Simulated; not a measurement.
Reactions of C₄H₅FO (`C#COC(C)F`).

Gas-phase electronic energies from the program, PBE0-D4/def2-TZVP geometries. CBS: MP2 limit from def2 TZ/QZ plus the TZ coupled-cluster correction, frozen cores. This one scheme is used for every species. Functionals use def2-TZVPP. B3LYP here is the variant with VWN-RPA as its local correlation; programs differ in this. One conformer a species, not always the lowest.

```
                                               reaction  B3LYP-D4 (kJ/mol)  HF/CBS(def2) (kJ/mol)  ωB97X-V (kJ/mol)  MP2/CBS(def2) (kJ/mol)  CCSD(T)/CBS(def2) (kJ/mol)
      `C#COC(C)F` + `COC(F)F` → `COC(C)(F)F` + `C#COCF`                  8                      7                 6                       8                           7
          `C#COC(C)F` + `C[Si]O` → `CO[Si]C` + `C#COCF`                 76                     73                81                      90                          86
            `C#COC(C)F` + `N=CO` → `C#COC=N` + `CC(O)F`                 10                     16                11                       8                           7
`C#COC(C)F` + `C=C[SiH3]` → `C#CC(=C)[SiH3]` + `CC(O)F`                -99                    -92               -93                    -113                        -105
                `C#COC(C)F` + `BO` → `BOC(C)F` + `C#CO`                 -1                     -4                -1                       2                          -1
                  `C#COC(C)F` + BH₃ → `BC(C)F` + `C#CO`                -40                    -29               -37                     -41                         -41
```

Largest T1 diagnostic: 0.015, for `C#COC=N`.

Wall times of runs on species here (4 to 12 atoms): PBE0-D4/def2-TZVPP single point (16 runs), 0.45 to 10 s each on 2 to 4 threads; PBE0-D4/def2-TZVP vibrational analysis (12 runs), 3.5 s to 3.9 min each on 2 to 4 threads, plus one NVIDIA H100 GPU for one of the runs. They ran on various AMD EPYC, Arm Neoverse and Intel Xeon processors (where recorded). Some hosts and some GPUs were shared with other jobs. The program was a development build.
